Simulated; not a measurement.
Og, configuration [Rn] 5f14 6d10 7s2 7p6 (a chosen configuration; the ground configuration is not known). Calculated with a radial shooting solver on a logarithmic mesh with Libxc functionals: non-relativistic Kohn-Sham, exchange-only B88, spin-polarised, spherical densities, point nucleus; relativity is left out, which matters for an element this heavy.

Normalised radial functions P(r) = r R(r), r in bohr:

```
   r/bohr * 6d (the largest magnitude, 1, reaches the edge; | marks zero)
 0.001296                             *
 0.001771                             *
 0.002439                             *
 0.003332                             *
 0.004588                             *
 0.006268                             *
 0.008633                             *
  0.01189                             *
  0.01624                             |*
  0.02237                             | *
  0.03056                             |   *
  0.04208                             |     *
  0.05795                             |       *
  0.07917                             |      *
    0.109                             |*
   0.1489                      *      |
   0.2051                   *         |
   0.2825                             *
   0.3859                             |             *
   0.5314                             |          *
    0.726                    *        |
   0.9998  *                          |
    1.366   *                         |
    1.881               *             |
     2.59                         *   |
    3.539                            *|
    4.873                             *
    6.658                             *
    9.169                             *
```

6d: eigenvalue -44.070 eV, 3 radial nodes at r = 0.115, 0.284, 0.639 bohr, <r> = 1.27 bohr, 90 % of the charge inside 1.82 bohr.

Time and hardware: the calculation behind this took 0.39 s on one thread (processor not recorded).
